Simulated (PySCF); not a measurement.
CoO, quartet, geometry from GFN2-xTB (such geometries of metal compounds can be far from the true shape); B3LYP/def2-TZVP, SS(V)PE(2-propanol) in PySCF. From the default guess the SCF settles on a ⁴Σ⁻ configuration (δ shell full), not the ⁴Δ that is the ground state of gas-phase CoO.

PySCF was given this input:
```python
from pyscf import gto, scf, dft, solvent

mol = gto.M(
    atom='''
Co   -0.000000   -0.000000   -0.352241
O     0.000000    0.000000    1.188813
''',
    basis='def2-tzvp',
    charge=0,
    spin=3,
    verbose=4,
)

mf = dft.UKS(mol)
mf.xc = 'b3lyp'
mf = mf.PCM()
mf.with_solvent.method = 'SS(V)PE'
mf.with_solvent.eps = 19.264
mf.kernel()
```

### Question
What does PySCF print? Leave out banner, timings and long lists.

### Answer

```
PySCF version 2.14.0

[INPUT] verbose = 4
[INPUT] num. atoms = 2
[INPUT] num. electrons = 35
[INPUT] charge = 0
[INPUT] spin (= nelec alpha-beta = 2S) = 3
[INPUT] symmetry False subgroup None
[INPUT] Mole.unit = angstrom
[INPUT] Symbol           X                Y                Z      unit          X                Y                Z       unit  Magmom
[INPUT]  1 Co     0.000000000000   0.000000000000  -0.352241000000 AA    0.000000000000   0.000000000000  -0.665639019843 Bohr   0.0
[INPUT]  2 O      0.000000000000   0.000000000000   1.188813000000 AA    0.000000000000   0.000000000000   2.246530983323 Bohr   0.0

nuclear repulsion = 74.1714940285804
number of shells = 26
number of NR pGTOs = 138
number of NR cGTOs = 76
basis = def2-tzvp
ecp = {}

******** <class 'pyscf.solvent._attach_solvent.PCMUKS'> ********
method = PCMUKS
initial guess = minao
damping factor = 0
level_shift factor = 0
DIIS = <class 'pyscf.scf.diis.CDIIS'>
diis_start_cycle = 1
diis_space = 8
diis_damp = 0
SCF conv_tol = 1e-09
SCF conv_tol_grad = None
SCF max_cycles = 50
direct_scf = True
direct_scf_tol = 1e-13
number electrons alpha = 19  beta = 16
XC library pyscf.dft.libxc version 7.1.2
    S. Lehtola, C. Steigemann, M. J. T. Oliveira, and M. A. L. Marques,  SoftwareX 7, 1–5 (2018)
XC functionals = b3lyp
    P. J. Stephens, F. J. Devlin, C. F. Chabalowski, and M. J. Frisch,  J. Phys. Chem. 98, 11623 (1994)
radial grids:
    Treutler-Ahlrichs [JCP 102, 346 (1995); DOI:10.1063/1.469408] (M4) radial grids

becke partition: Becke, JCP 88, 2547 (1988); DOI:10.1063/1.454033
pruning grids: <function nwchem_prune>
grids dens level: 3
symmetrized grids: False
atomic radii adjust function: <function treutler_atomic_radii_adjust>
small_rho_cutoff = 0
******** <class 'pyscf.solvent.pcm.PCM'> (In testing) ********

WARN: PCM is an experimental feature. It is still in testing.
Features and APIs may be changed in the future.

lebedev_order = 29 (302 grids per sphere)
eps = 19.264
frozen = False
Set gradient conv threshold to 3.16228e-05
tot grids = 34992
PCM E_diel = -1.45902418067799e-05
Solvent Energy = -1.45902418067799e-05
init E= -1457.22414201907

PCM E_diel = -0.070541753062743
Solvent Energy = -0.070541753062743
cycle= 1 E= -1442.07606684628  delta_E= 15.1  |g|= 5.63  |ddm|= 5.24

PCM E_diel = -1.09405944808212
Solvent Energy = -1.09405944808212
cycle= 2 E= -1418.51897043284  delta_E= 23.6  |g|= 11.1  |ddm|= 9.58

PCM E_diel = -0.100219837643973
Solvent Energy = -0.100219837643973
cycle= 3 E= -1448.35003288248  delta_E= -29.8  |g|= 6.61  |ddm|= 7.09

PCM E_diel = -0.20631110476872
Solvent Energy = -0.20631110476872
cycle= 4 E= -1449.50746932998  delta_E= -1.16  |g|= 5.84  |ddm|= 1.38
PCM E_diel = -0.0639883741933923
Solvent Energy = -0.0639883741933923
cycle= 5 E= -1451.62802147811  delta_E= -2.12  |g|= 5.32  |ddm|= 1.68
PCM E_diel = -0.0397644207751641
Solvent Energy = -0.0397644207751641
cycle= 6 E= -1454.16952973585  delta_E= -2.54  |g|= 4.07  |ddm|= 0.53
PCM E_diel = -0.00319995194713857
Solvent Energy = -0.00319995194713857
cycle= 7 E= -1456.3130821903  delta_E= -2.14  |g|= 2.88  |ddm|= 0.549
PCM E_diel = -0.0530852210554354
Solvent Energy = -0.0530852210554354
cycle= 8 E= -1454.950337017  delta_E= 1.36  |g|=  3.5  |ddm|= 0.733
PCM E_diel = -0.0479680204372287
Solvent Energy = -0.0479680204372287
cycle= 9 E= -1455.02510336065  delta_E= -0.0748  |g|= 3.48  |ddm|= 0.053

PCM E_diel = -0.0251291641180156
Solvent Energy = -0.0251291641180156
cycle= 10 E= -1454.18935961716  delta_E= 0.836  |g|= 3.74  |ddm|= 2.57
PCM E_diel = -0.00215542725428892
Solvent Energy = -0.00215542725428892
cycle= 11 E= -1457.53961502879  delta_E= -3.35  |g|= 1.46  |ddm|= 2.29
PCM E_diel = -0.019872094424894
Solvent Energy = -0.019872094424894
cycle= 12 E= -1458.00256297572  delta_E= -0.463  |g|= 0.112  |ddm|= 0.465
PCM E_diel = -0.0268851018547003
Solvent Energy = -0.0268851018547003
cycle= 13 E= -1458.00328582268  delta_E= -0.000723  |g|= 0.132  |ddm|= 0.0973
PCM E_diel = -0.0241658592084759
Solvent Energy = -0.0241658592084759
cycle= 14 E= -1458.00694936991  delta_E= -0.00366  |g|= 0.0539  |ddm|= 0.0325
PCM E_diel = -0.0236690514163347
Solvent Energy = -0.0236690514163347
cycle= 15 E= -1458.00761265902  delta_E= -0.000663  |g|= 0.0198  |ddm|= 0.0231
PCM E_diel = -0.0229556685981232
Solvent Energy = -0.0229556685981232
cycle= 16 E= -1458.00775550305  delta_E= -0.000143  |g|= 0.00358  |ddm|= 0.0167
PCM E_diel = -0.02311827927511
Solvent Energy = -0.02311827927511
cycle= 17 E= -1458.00776035101  delta_E= -4.85e-06  |g|= 0.00148  |ddm|= 0.00233
PCM E_diel = -0.0230950517001875
Solvent Energy = -0.0230950517001875
cycle= 18 E= -1458.00776189982  delta_E= -1.55e-06  |g|= 0.000158  |ddm|= 0.00201
PCM E_diel = -0.0230927423006362
Solvent Energy = -0.0230927423006362
cycle= 19 E= -1458.00776197208  delta_E= -7.23e-08  |g|= 0.000196  |ddm|= 0.000521
PCM E_diel = -0.0231000518930005
Solvent Energy = -0.0231000518930005
cycle= 20 E= -1458.00776199435  delta_E= -2.23e-08  |g|= 4.3e-05  |ddm|= 0.000299
PCM E_diel = -0.0230986459499979
Solvent Energy = -0.0230986459499979
cycle= 21 E= -1458.00776199859  delta_E= -4.24e-09  |g|= 2.3e-05  |ddm|= 0.000124
PCM E_diel = -0.0230983177140805
Solvent Energy = -0.0230983177140805
cycle= 22 E= -1458.0077620024  delta_E= -3.82e-09  |g|= 1.92e-05  |ddm|= 0.000121
PCM E_diel = -0.0230982968983702
Solvent Energy = -0.0230982968983702
cycle= 23 E= -1458.00776200491  delta_E= -2.51e-09  |g|= 1.94e-05  |ddm|= 8.01e-05
PCM E_diel = -0.0230982824758535
Solvent Energy = -0.0230982824758535
cycle= 24 E= -1458.00776196596  delta_E= 3.9e-08  |g|= 1.81e-05  |ddm|= 0.00133
PCM E_diel = -0.0230989673237679
Solvent Energy = -0.0230989673237679
cycle= 25 E= -1458.00776191562  delta_E= 5.03e-08  |g|= 2.08e-05  |ddm|= 0.00212
PCM E_diel = -0.0230994231676502
Solvent Energy = -0.0230994231676502
cycle= 26 E= -1458.00776185524  delta_E= 6.04e-08  |g|= 3.48e-05  |ddm|= 0.00486
PCM E_diel = -0.023099015497737
Solvent Energy = -0.023099015497737
cycle= 27 E= -1458.00776185545  delta_E= -2.15e-10  |g|= 2.12e-05  |ddm|= 1.04e-05
PCM E_diel = -0.0230966440050863
Solvent Energy = -0.0230966440050863
Extra cycle  E= -1458.00776185407  delta_E= 1.38e-09  |g|= 8.58e-05  |ddm|= 3.52e-05
converged SCF energy = -1458.00776185407  <S^2> = 3.760698  2S+1 = 4.0053454
```
